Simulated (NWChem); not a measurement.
Molecule: AlH₃SOCl₂; SMILES of its parts S.[OH][Al]([Cl])[Cl]

```xyz
8

Al     0.2295     0.1369    -0.4321
Cl    -0.0584     2.0842     0.3801
Cl     1.8356    -0.9884     0.3982
O     -0.2400    -0.1613    -2.0611
H      0.2805     0.1874    -2.7959
S     -1.7290    -1.0739     0.5331
H     -2.6516    -0.5104    -0.2763
H     -1.6039    -2.1752    -0.2385
```
Atoms are numbered in this order, from 1.

All runs: NWChem. Coordinates come from a B3LYP/6-31G* (spherical d) optimisation. GIAO values for the isolated, static molecule; σ is the absolute isotropic shielding, δ = σ(reference) − σ with the isolated reference molecule computed at the same levels (1H: tetramethylsilane, 17O: water).

Problem. Among these, which level gives the lowest value of “σ Al1 (ppm)”?
A. PBE0/pcSseg-1
B. LDA (Slater exchange, VWN5)/pcSseg-1
C. KT2/pcSseg-1
D. PBE/pcSseg-1

Solution. B, LDA (Slater exchange, VWN5)/pcSseg-1. Values: LDA (Slater exchange, VWN5)/pcSseg-1 430.0; PBE/pcSseg-1 447.7; PBE0/pcSseg-1 461.6; KT2/pcSseg-1 462.9
